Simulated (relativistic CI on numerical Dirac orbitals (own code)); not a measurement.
Method of calculation: Dirac-Coulomb-Breit CI, KLI orbitals optimised for each configuration, QED by a radiative potential, unscaled Slater integrals (own radial code, finite nucleus).

The strongest absorption lines from the ground level of an ion, among the configurations computed and to levels below about 31500 eV (vacuum wavelength in Å, gf): 0.4014 (0.37), 0.5028 (0.98), 0.5034 (0.56), 0.5037 (0.99), 0.5039 (1.2), 0.5369 (0.57), 0.6663 (2.2), 1.7452 (0.99).

(1) Which ion is it?
A. Md96+
B. Ts110+
C. Mt102+
D. Md94+

Results:

(1) D. Md94+ has 7 electrons and the ground level 2s²2p³ ²P°3/2; the strongest line goes to 2s²2p²3d ²D5/2. The pattern of lines fixes the number of electrons, and along that sequence the line energies rise steadily with the charge (about as its square where n changes within one kind of shell, about linearly where n is kept but much faster in heavy ions where fine structure, which grows about as Z⁴, sets the gap, and irregularly where shells cross), which fixes Z. Configurations outside the model, such as inner-shell arrays, can give stronger lines. At this charge energies of transitions that change n are usually good to better than 1 %, and those within a shell (Δn = 0) to a few per cent.

LS names give the leading component of a level, which can be under half, so a name can repeat, a term be missing and a line seem to break the LS rules.

Timing: the run behind this needed 0.73 s on one thread (processor not recorded).
